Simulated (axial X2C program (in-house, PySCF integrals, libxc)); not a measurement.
## What spin–orbit coupling does to RaGe

Computed with an in-house all-electron X2C program for linear molecules (integrals from PySCF). Spin-free means the one-electron spin-free X2C Hamiltonian; two-component (2c) means X2C with spin–orbit coupling and atomic mean-field two-electron Coulomb and Gaunt terms, so the difference of the two also holds small scalar two-electron terms. Basis: Ra dyall-v2z [13s15p10d5f], Ge dyall-v2z [7s8p5d] (cores contracted in-house); Gaussian nuclei, density fitting, unrestricted open shells. Masses: Ra 226.025 u, Ge 73.921 u.

Spin-free state: M_S = 1, Λ = 0 (beyond evenly filled blocks: π+α, π-α); fragments Ra + Ge.

| level | Re (Å) | ωe (cm⁻¹) | De (eV) | μ (D) |
| --- | --- | --- | --- | --- |
| PBE0 | 3.229 | 126.6 | 1.421 | -5.42 |
| HF | 3.374 | 117.2 | 1.126 | -6.33 |
| PW91 | 3.216 | 127.6 | 1.552 | -5.06 |
| PBE50 | 3.232 | 128.2 | 1.403 | -5.76 |

Dipoles are positive if Ge is the positive end.

Two-component determinant lowest at the distance of the search:

Ω = 1 (⟨Sz⟩ = 1.00, ⟨Lz⟩ = 0.00 at PBE0); fragments Ra + Ge.

```tsv
level	Re (Å)	ωe (cm⁻¹)	μ (D)
PBE0	3.225	126.9	-5.38
HF	3.371	117.2	-6.26
PW91	3.212	128.0	-5.03
PBE50	3.229	128.4	-5.70
```

Question: From the two tables, how do the constants change at the PBE0 level (2c against spin-free)?

Answer: At the PBE0 level Re drops by 0.004 Å and ωe rises by 0.3 cm⁻¹.

Occupations by symmetry block were frozen at the best pattern of an incomplete PBE0 search. De is counted from the lowest determinant-based energies of the atoms at the same level, without counterpoise correction. De is not given where an atomic determinant may have missed its ground term or J level, or where the truncated virtual space spoils (T). Density functionals use the spin component along the axis (collinear). Other states lie close and PBE0, whose exact exchange favours high spin, may order them wrongly; the determinant shown need not be the ground state. The nearest other spin-free determinant of the search, M_S = 2, Λ = 0, lies 0.32 eV up at the distance of the search. Without a current term, density functionals place determinants with orbital angular momentum somewhat too high. With several unpaired electrons one determinant need not be a pure state. Open-shell Ω = 0 determinants with evenly filled partner blocks cannot be reached by this program, so the Ω shown need not be the lowest component. This is the Ω = 1 component of a π² triplet; the 0⁺ component is not one determinant and can lie lowest. The determinant is spin-polarised beyond a pure state at some levels (its spin-free form has ⟨S²⟩ too high), which makes Re and μ there less reliable.

Time and hardware: 8 timed runs behind this (inputs of 2 atoms) took 5.7 to 22 s of wall time each (median 12 s), on one thread (processor not recorded).
